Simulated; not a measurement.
The gradient vanishes at this geometry of FeH3 (point group C3v).

```xyz
4

Fe     0.0039    -0.0050     0.5001
H      1.3394     0.0101    -0.1774
H     -0.6793     1.1588    -0.1493
H     -0.6640    -1.1640    -0.1733
```
Charge 0, spin multiplicity 2.

Problem. Minimum or saddle, according to PBE0/def2-TZVP, unrestricted as run?

Solution. Minimum. Vibrational wavenumbers (cm⁻¹): 583, 583, 710, 1889, 1907, 1907. At this level the state lies 38.1 kcal/mol above the minimum found at multiplicity 4, which has a different structure: two H atoms pair up to give the dihydrogen complex HFe(H2) (C2v). <S²> is 0.95 against 0.75 for a pure state.
